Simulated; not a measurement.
C4H7Al can be A, `CC1=[C]([AlH2])C1`, or B, `C[C]1=C[CH2][AlH]1`.

Calculated with an electronic-structure code (gas phase, PBE0-D4/def2-TZVP geometries, no zero-point term in ΔE). CCSD(T)/CBS is the MP2 limit (def2-TZVPP, def2-QZVPP) plus CCSD(T) − MP2 in def2-TZVPP, frozen cores. Functionals use def2-TZVPP.

A:

Z-matrix (Å, degrees):
```
C
C 1 1.465
H 1 1.091 2 111.8
H 1 1.094 2 110.2 3 -121.4
H 1 1.095 2 110.1 3 121.4
C 2 1.307 1 149.3 3 -0.2
C 2 1.472 1 143.9 3 179.9
Al 6 1.908 2 149.3 1 -0.1
H 7 1.091 2 119.9 1 74.6
H 7 1.091 2 119.9 1 -74.8
H 8 1.585 6 120.2 2 -179.4
H 8 1.587 6 118.9 2 0.6
```

B:

```xyz
12

C     0.931   -0.998    1.430
C     0.213   -0.104    0.484
C    -0.099   -0.409   -0.796
C    -0.839    0.665   -1.578
Al   -0.638    1.586    0.143
H     1.855   -0.533    1.786
H     0.327   -1.195    2.321
H     1.189   -1.961    0.977
H     0.159   -1.370   -1.257
H    -0.287    1.013   -2.456
H    -1.827    0.344   -1.918
H    -0.983    2.963    0.864
```

(1) Which isomer does CCSD(T)/CBS put lower? Give the gap. (An estimate is asked.)

(2) Give E(B) − E(A) in kJ/mol with MP2/def2-TZVPP, PBE0-D4, CCSD(T)/def2-TZVPP, ωB97M-V, CCSD/def2-TZVPP, PBE-D4, HF/def2-TZVPP. (An estimate is asked.)

Largest T1 diagnostic: 0.011.

Answers

(1) Computed: B, by 123.1 kJ/mol.

(2) The program gave: MP2/def2-TZVPP -120.3, PBE0-D4 -122.4, CCSD(T)/def2-TZVPP -122.1, ωB97M-V -122.9, CCSD/def2-TZVPP -120.6, PBE-D4 -118.9, HF/def2-TZVPP -107.0. None reverses the order clearly.

In def2-TZVPP, CCSD(T) changes the Hartree–Fock value by −15.1 kJ/mol (the triples alone add −1.5 kJ/mol) and MP2 changes it by −13.3 kJ/mol. From PBE to PBE0 (25 % exact exchange), in def2-TZVPP and without D4, E(B) − E(A) moves by −3.9 kJ/mol.

Wall times of runs on species here (12 atoms): PBE-D4/def2-TZVPP single point (2 runs), 2.1 to 2.5 s each; PBE0-D4/def2-TZVPP single point (2 runs), 2.4 to 2.9 s each; wB97M-V/def2-TZVPP single point (2 runs), 9.5 to 11 s each; MP2/def2-QZVPP single point (2 runs), 19 to 24 s each; PBE0-D4/def2-TZVP relaxation (2 runs), 13 to 33 s each; CCSD(T)/def2-TZVPP single point (2 runs), 1.8 to 2 min each. They ran on 4 threads of Arm Neoverse V1 or Arm Neoverse V2. The hosts were shared, so the times are rough. The program was a development build.
